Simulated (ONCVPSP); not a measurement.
astatine: ONCV pseudisation with PBE, fully relativistic reference atom.

The input file (ONCVPSP 4.0.1):

```
# ATOM AND REFERENCE CONFIGURATION
# atsym  z   nc   nv     iexc    psfile
  At 85.00   13    2        4      upf
#
#   n    l    f
    1    0    2.00
    2    0    2.00
    2    1    6.00
    3    0    2.00
    3    1    6.00
    3    2   10.00
    4    0    2.00
    4    1    6.00
    4    2   10.00
    4    3   14.00
    5    0    2.00
    5    1    6.00
    5    2   10.00
    6    0    2.00
    6    1    4.00
#
# PSEUDOPOTENTIAL AND OPTIMIZATION
# lmax
    2
#
#   l,   rc,      ep,       ncon, nbas, qcut
    0    1.70    0.00    4    8    3.30
    1    1.80    0.00    3    7    4.70
    2    1.65    0.46    3    6    6.20
#
# LOCAL POTENTIAL
# lloc, lpopt,  rc(5),   dvloc0
    4    4    1.20    4.00
#
# VANDERBILT-KLEINMAN-BYLANDER PROJECTORs
# l, nproj, debl
    0    2    2.80
    1    2    1.00
    2    2    1.50
#
# MODEL CORE CHARGE
# icmod, fcfact, rcfact
    3    2.00    1.70
#
# LOG DERIVATIVE ANALYSIS
# epsh1, epsh2, depsh
   -3.00    5.00    0.02
#
# OUTPUT GRID
# rlmax, drl
    6.00    0.01
#
# TEST CONFIGURATIONS
# ncnf
    4
# nvcnf
#   n    l    f
    2
    6    0    2.00
    6    1    5.00
#
    2
    6    0    2.00
    6    1    3.00
#
    2
    6    0    2.00
    6    1    2.00
#
    2
    6    0    1.00
    6    1    5.00
#
```

Command:

```bash
oncvpspr.x < At.dat > At.out
```

The program printed (shortened: citation, most of the input echo, consistency checks and plot data are left out):

```
[... start of the log left out ...]
         0.00001     0.00027       30.86

Calculating optimized projector #   2

 for l=   1

    Fraction of norm inside rc  0.141383
    Optimizing pswf for qcut=   4.71 a_B^-1,  ecut=  11.10 Ha
    Residual kinetic energy error=  7.28D-04 Ha

    Energy error per electron        Cutoff
         Ha          eV             Ha
         0.01000     0.27211        6.31
         0.00100     0.02721        9.88
         0.00010     0.00272       62.97
         0.00001     0.00027      105.07

   Wellstate for l =  2  n =  7 kap= -3
     eigenvalue =   0.4600
     asymptotic potential =   0.9600
     half-point radius =  6.0387

   Wellstate for l =  2  n =  8 kap= -3
     eigenvalue =   1.9600
     asymptotic potential =   2.4600
     half-point radius =  4.5319

Calculating optimized projector #   1

 for l=   2

    Fraction of norm inside rc  0.036450
    Optimizing pswf for qcut=   6.19 a_B^-1,  ecut=  19.18 Ha
    Residual kinetic energy error=  2.44D-03 Ha
 ERROR pspot:  first pseudo wave function has node,          program will stop
 ERROR pspot: try changing psp parameters for this l
```

The run stopped because the optimised pseudo-wave of the first projector has a node, so the radial equation cannot be inverted for a potential.

The run took about 1.1 s on one core of a shared server CPU.
